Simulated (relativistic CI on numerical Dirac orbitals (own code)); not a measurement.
## Inner-shell lines of Nb²⁶⁺

Calculated at this level of theory: Dirac-Coulomb-Breit CI, KLI orbitals optimised for each configuration, a model potential for QED, valence Slater integrals scaled by 0.9 (own radial code, finite nucleus).

CI space (outside the closed core 1s2 2p6): 2s2 3s2 3p3, 2s 3s2 3p4, 2s 3s2 3p3 4p, 2s 3s 3p4 4p, 2s2 3s 3p4, 2s 3s 3p5. Levels of other configurations are missing.

The table holds the strongest lines. The upper levels have an inner-shell vacancy. Auger decay, open to those above the ionisation limit, is not computed, and radiative decays to configurations outside the model are missing too. Absolute energies can be off by a few tenths of a per cent, and at this charge the scaling can make term splittings too narrow, so close lines can change order. LS names give the leading component, which can be well under half, for lower levels too. Brackets number the levels in order of energy.

```tsv
λ (Å)	Upper	Lower	A (s⁻¹)	gA (s⁻¹)
4.89832	2s 3s2 3p4 4P_5/2 [14]	2s2 3s2 3p3 2D°_5/2 [3]	8.54e+12	5.13e+13
4.89821	2s 3s2 3p4 2P_1/2 [18]	2s2 3s2 3p3 2P°_3/2 [5]	2.31e+13	4.62e+13
4.89361	2s 3s2 3p4 4P_1/2 [16]	2s2 3s2 3p3 2P°_1/2 [4]	2.30e+13	4.60e+13
4.89335	2s 3s2 3p4 2D_5/2 [19]	2s2 3s2 3p3 2P°_3/2 [5]	1.90e+13	1.14e+14
4.89116	2s 3s2 3p4 2P_3/2 [15]	2s2 3s2 3p3 2D°_5/2 [3]	2.64e+13	1.06e+14
4.89064	2s 3s2 3p4 2D_3/2 [20]	2s2 3s2 3p3 2P°_3/2 [5]	1.22e+13	4.87e+13
4.88853	2s 3s2 3p4 4P_5/2 [14]	2s2 3s2 3p3 2D°_3/2 [2]	1.11e+13	6.68e+13
4.88139	2s 3s2 3p4 2P_3/2 [15]	2s2 3s2 3p3 2D°_3/2 [2]	1.27e+13	5.07e+13
4.87655	2s 3s 3p5 2P°_3/2 [25]	2s2 3s 3p4 2D_5/2 [10]	3.49e+13	1.40e+14
4.86532	2s 3s2 3p4 2P_1/2 [18]	2s2 3s2 3p3 2P°_1/2 [4]	2.58e+13	5.17e+13
4.86125	2s 3s 3p5 2P°_3/2 [27]	2s2 3s 3p4 2P_3/2 [12]	2.95e+13	1.18e+14
4.85785	2s 3s2 3p4 2D_3/2 [20]	2s2 3s2 3p3 2P°_1/2 [4]	1.79e+13	7.15e+13
4.85533	2s 3s2 3p4 4P_5/2 [14]	2s2 3s2 3p3 4S°_3/2 [1]	1.59e+13	9.55e+13
4.8492	2s 3s 3p5 2P°_1/2 [26]	2s2 3s 3p4 2D_3/2 [9]	5.99e+13	1.20e+14
4.8483	2s 3s2 3p4 2P_3/2 [15]	2s2 3s2 3p3 4S°_3/2 [1]	4.43e+13	1.77e+14
4.84808	2s 3s2 3p4 4P_3/2 [17]	2s2 3s2 3p3 2D°_3/2 [2]	2.78e+13	1.11e+14
4.84706	2s 3s2 3p4 2D_5/2 [19]	2s2 3s2 3p3 2D°_5/2 [3]	3.18e+13	1.91e+14
4.84589	2s 3s 3p5 4P°_5/2 [22]	2s2 3s 3p4 4P_5/2 [6]	3.49e+13	2.09e+14
4.8445	2s 3s2 3p4 2S_1/2 [21]	2s2 3s2 3p3 2P°_3/2 [5]	5.93e+13	1.19e+14
4.8444	2s 3s2 3p4 2D_3/2 [20]	2s2 3s2 3p3 2D°_5/2 [3]	3.54e+13	1.42e+14
4.84223	2s 3s2 3p4 2P_1/2 [18]	2s2 3s2 3p3 2D°_3/2 [2]	4.12e+13	8.24e+13
4.83729	2s 3s2 3p4 4P_1/2 [16]	2s2 3s2 3p3 4S°_3/2 [1]	2.77e+13	5.54e+13
4.83437	2s 3s 3p5 4P°_3/2 [23]	2s2 3s 3p4 4P_5/2 [6]	2.95e+13	1.18e+14
4.83368	2s 3s 3p5 2P°_3/2 [27]	2s2 3s 3p4 2D_5/2 [10]	2.90e+13	1.16e+14
3.87377	2s 3s 3p4 4p 4D°_7/2 [85]	2s2 3s 3p4 4P_5/2 [6]	6.42e+12	5.14e+13
3.87022	2s 3s 3p4 4p 4P°_3/2 [87]	2s2 3s 3p4 4P_5/2 [6]	1.19e+13	4.77e+13
3.86799	2s 3s 3p4 4p 4D°_5/2 [88]	2s2 3s 3p4 4P_5/2 [6]	1.46e+13	8.77e+13
3.8645	2s 3s 3p4 4p 4D°_7/2 [91]	2s2 3s 3p4 4P_5/2 [6]	7.52e+12	6.01e+13
3.86126	2s 3s2 3p3 4p 4P_5/2 [36]	2s2 3s2 3p3 4S°_3/2 [1]	1.43e+13	8.59e+13
3.86018	2s 3s2 3p3 4p 2D_3/2 [51]	2s2 3s2 3p3 2D°_3/2 [2]	1.12e+13	4.49e+13
3.86007	2s 3s2 3p3 4p 2D_5/2 [59]	2s2 3s2 3p3 2D°_5/2 [3]	1.17e+13	7.03e+13
3.85953	2s 3s2 3p3 4p 4P_5/2 [52]	2s2 3s2 3p3 2D°_3/2 [2]	9.76e+12	5.86e+13
3.85943	2s 3s2 3p3 4p 2D_5/2 [76]	2s2 3s2 3p3 2P°_3/2 [5]	1.33e+13	7.97e+13
3.85931	2s 3s2 3p3 4p 2F_7/2 [60]	2s2 3s2 3p3 2D°_5/2 [3]	1.09e+13	8.74e+13
3.85864	2s 3s2 3p3 4p 2D_3/2 [69]	2s2 3s2 3p3 2P°_1/2 [4]	1.22e+13	4.88e+13
```

Timing: the run behind this took 0.39 s of wall time on one thread (processor not recorded).
